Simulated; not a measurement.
`CBOC=[Se]` + `COCN` → `CBOC` + `NCOC=[Se]`  (formal exchange of groups at a B–O bond)

Isolated molecules relaxed with PBE0-D4/def2-TZVP; ΔE leaves out vibrations. CCSD(T)/CBS adds triple-zeta CCSD(T) − MP2 to the extrapolated MP2 energy (def2 sets, frozen cores). This one scheme is used for every species. DFT in def2-TZVPP. B3LYP here is the variant with VWN-RPA as its local correlation; programs differ in this. For Se outer-core shells are correlated without core-valence functions, which leaves a few kJ/mol of doubt a bond. Scalar relativity is left out up to krypton. Each species was taken in one conformer, which may not be the lowest.

```csv
level,ΔE (kJ/mol),difference from CCSD(T)/CBS
PBE-D4,-54.8,-5.0
r2SCAN-D4,-55.2,-5.4
PBE0-D4,-53.1,-3.3
B3LYP-D4,-51.7,-1.9
ωB97X-V,-52.3,-2.5
ωB97M-V,-52.4,-2.6
B2PLYP,-54.7,-4.9
PBE,-57.2,-7.4
r2SCAN,-55.6,-5.8
PBE0,-55.1,-5.3
B3LYP,-55.5,-5.7
HF/def2-TZVPP,-51.1,-1.3
MP2/def2-TZVPP,-52.0,-2.2
SCS-MP2/def2-TZVPP,-51.4,-1.6
CCSD/def2-TZVPP,-49.3,0.5
CCSD(T)/def2-TZVPP,-49.9,-0.1
HF/def2-QZVPP,-51.0,-1.2
MP2/def2-QZVPP,-51.9,-2.1
SCS-MP2/def2-QZVPP,-51.4,-1.6
HF/CBS(def2),-51.0,-1.2
MP2/CBS(def2),-51.9,-2.1
CCSD/CBS(def2),-49.3,0.5
CCSD(T)/CBS,-49.8,0
```

Largest T1 diagnostic among the species: 0.017.

The D4 term adds +3.9 kJ/mol with B3LYP and +2.0 kJ/mol with PBE0; it sums over pairs of atoms, weighted by their polarisabilities, and B3LYP, whose exchange is more repulsive, gets the larger term.

CCSD(T)/CBS has its own doubt, a few kJ/mol and more with outer-core shells, so smaller differences from it don't rank the levels.

Wall times of runs on species here (10 to 11 atoms): PBE-D4/def2-TZVPP single point (4 runs), 2.4 to 3.6 s each on 2 to 4 threads; wB97X-V/def2-TZVPP single point (4 runs), 6.5 to 10 s each on 2 to 4 threads; PBE0-D4/def2-TZVP relaxation (4 runs), 19 to 34 s each on 2 to 4 threads; PBE0-D4/def2-TZVP vibrational analysis, 2.5 min on 2 threads. They ran on various AMD EPYC, Arm Neoverse and Intel Xeon processors (where recorded). Some hosts were shared with other jobs. The program was a development build.
